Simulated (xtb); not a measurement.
Species: H₃GeN, SMILES `[NH2][GeH]` (charge 0, multiplicity 3).

Q: Give a relaxed geometry from GFN2-xTB run with xtb 6.7.1.

A: This is not unique; one that fits is the end point of this relaxation (other conformers can exist; outside a Z-matrix the atoms follow the SMILES, hydrogens last).
Z-matrix (Å, degrees):
```
N
H 1 1.0116
H 1 1.0117 2 107.69
Ge 1 1.8642 2 119.67 3 141.30
H 4 1.5850 1 98.85 2 111.89
```
